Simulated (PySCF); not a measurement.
H₂B (SMILES [BH2]), doublet, geometry from GFN2-xTB.

PySCF was given this input:
```python
from pyscf import gto, scf, dft

mol = gto.Mole()
mol.atom = '''
    B     0.002713    0.144076    0.007331
    H    -1.049928   -0.341529    0.000979
    H     1.036363   -0.378852   -0.037633
'''
mol.basis = 'def2-tzvp'
mol.charge = 0
mol.spin = 1
mol.verbose = 4
mol.build()

mf = dft.UKS(mol)
mf.xc = 'x3lyp'
mf.kernel()
mf.analyze()
```

### Question
What does this run give for the HOMO energy, dipole moment, number of basis functions, <S^2>?

### Answer

```json
{
  "HOMO energy": "-5.92 eV",
  "dipole_moment": "0.50 D",
  "number_of_basis_functions": "43",
  "<S^2>": "0.751"
}
```

These values belong to the state on which the SCF converged, which isn't shown to be the lowest.
